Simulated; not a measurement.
Coupled-cluster diagnostics for AlH2(NCS) (CH₂AlNS).

Geometry of the singlet (r2SCAN-D4/def2-TZVP):

```xyz
6

Al   -0.306    1.259   -0.202
H    -1.584    1.808    0.532
H     0.630    2.084   -1.160
N     0.123   -0.445    0.081
C     0.392   -1.597    0.258
S     0.745   -3.109    0.491
```

Correlated methods freeze 12 core orbitals.

(1) Estimate the CCSD(T) correlation energy, the shares of MP2 and (T), T1 and the reference's ⟨S²⟩ for: charge 0, singlet, own geometry in def2-TZVPP; charge 0, singlet, own geometry in def2-TZVPD; charge 1, doublet, vertical in def2-TZVPP; charge -1, doublet, vertical in def2-TZVPD; and the rough time on 4 threads of Arm Neoverse V1 on a shared host.

Answers

(1) 
| state | basis | correlation (eV) | MP2 share (%) | (T) share (%) | T1 | ⟨S²⟩ (pure) | wall time | remarks |
| --- | --- | --- | --- | --- | --- | --- | --- | --- |
| charge 0, singlet, own geometry | def2-TZVPP | -17.477 | 91.5 | 5.2 | 0.017 | 0.00 (0.00) | 16 s | – |
| charge 0, singlet, own geometry | def2-TZVPD | -17.362 | 91.3 | 5.3 | 0.017 | 0.00 (0.00) | 19 s | – |
| charge 1, doublet, vertical | def2-TZVPP | -16.324 | 87.3 | 4.9 | 0.034 | 0.93 (0.75) | 62 s | spin-contaminated (⟨S²⟩ 0.93) |
| charge -1, doublet, vertical | def2-TZVPD | -17.935 | 90.8 | 5.3 | 0.021 | 0.80 (0.75) | 5.5 min | – |
Customary marks for T1 are 0.02 (closed shells), 0.045 (open shells) and about 0.05 (3d metals). T1 exceeds 0.02 in 2 of 4 rows and 0.045 in 0; the higher it lies, the less the single-reference result can be trusted.
